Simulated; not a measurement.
Results of a calculation; reference values are marked as such.
Species: Rb V. Configuration: [Ar] 3d10 4s2 4p3. Code: a radial shooting solver on a logarithmic mesh with Libxc functionals. Model: Dirac Kohn-Sham, exchange-only PBE, spin-unpolarised, spherical densities, finite nucleus; open shells are shared between the two j in proportion to 2j + 1; Fermi nuclear charge, rms radius 4.2036 fm.

Unscreened Slater integrals over Kohn-Sham orbitals (cm^-1). Large and small components are both included. Empty in this configuration: 4d3/2.

F0(4p3/2,4p3/2): 128870
F2(4p3/2,4p3/2): 68418
F0(4p3/2,4p1/2): 129920
G2(4p3/2,4p1/2): 68894
F0(4p3/2,4s1/2): 136000
G1(4p3/2,4s1/2): 91985
F0(4p3/2,3d5/2): 166170
F2(4p3/2,3d5/2): 37974
G1(4p3/2,3d5/2): 12763
G3(4p3/2,3d5/2): 12062
F0(4p3/2,4d3/2): 109960
F2(4p3/2,4d3/2): 54440
G1(4p3/2,4d3/2): 66893
G3(4p3/2,4d3/2): 41103
F0(4p1/2,4p1/2): 131010
F0(4p1/2,4s1/2): 137290
G1(4p1/2,4s1/2): 93560
F0(4p1/2,3d5/2): 168640
G3(4p1/2,3d5/2): 12503
F0(4p1/2,4d3/2): 110560
G1(4p1/2,4d3/2): 66182
F0(4s1/2,4s1/2): 144760
F0(4s1/2,3d5/2): 183530
G2(4s1/2,3d5/2): 16237
F0(4s1/2,4d3/2): 113990
G2(4s1/2,4d3/2): 46508
F0(3d5/2,3d5/2): 382770
F2(3d5/2,3d5/2): 185190
F4(3d5/2,3d5/2): 116920
F0(3d5/2,4d3/2): 130810
F2(3d5/2,4d3/2): 22981
G2(3d5/2,4d3/2): 8640.6
G4(3d5/2,4d3/2): 6402.6
F0(4d3/2,4d3/2): 98022
F2(4d3/2,4d3/2): 50818

Cost: the run behind this took 0.1 s on one thread of Arm Neoverse V2. The host was shared with other jobs, which can slow a run.
